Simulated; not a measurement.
Reaction (formal exchange of groups at the Si–S bond): `S[SiH2][SeH]` + `[CH3][AlH2]` → `[CH3][AlH][SiH2][SeH]` + H₂S

Isolated molecules relaxed with PBE0-D4/def2-TZVP; ΔE leaves out vibrations. CCSD(T)/CBS is the MP2 limit (def2-TZVPP, def2-QZVPP) plus CCSD(T) − MP2 in def2-TZVPP, frozen cores. This one scheme is used for every species. For Se outer-core shells are correlated without core-valence functions, which leaves a few kJ/mol of doubt a bond. Scalar relativity is left out up to krypton. Each species was taken in one conformer, which may not be the lowest.

| species | CCSD(T)/CBS(def2) energy (Eh) |
| --- | --- |
| `S[SiH2][SeH]` | -3090.01366 |
| `[CH3][AlH2]` | -283.05813 |
| `[CH3][AlH][SiH2][SeH]` | -2974.08060 |
| H₂S | -398.97279 |

Work out ΔE.

ΔE = (-2974.08060) + (-398.97279) − (-3090.01366) − (-283.05813) = 0.01840 Eh = +11.5 kcal/mol.

Largest T1 diagnostic among the species: 0.010.

From PBE to PBE0 (25 % exact exchange), in def2-TZVPP and without D4, ΔE moves by +0.8 kcal/mol. At CCSD(T), def2-SVP lies −1.9 kcal/mol from the extrapolated value and def2-TZVPP −0.9 kcal/mol. Leaving LDA and LC-ωPBE aside and taking each functional with its dispersion term where it has one, the values, not all of them listed here, spread over 4.7 kcal/mol, from PBE-D4 to B97M-V.

Wall-clock times of runs on species here (3 to 11 atoms): CCSD(T)/def2-SVP single point (4 runs), 0.15 to 6 s each on 2 to 4 threads; CCSD(T)/def2-QZVPP single point (2 runs), 8 s to 6.2 min each on 2 threads. The processor was Arm Neoverse V1 (where recorded). Some hosts were shared, and the program was a development build.
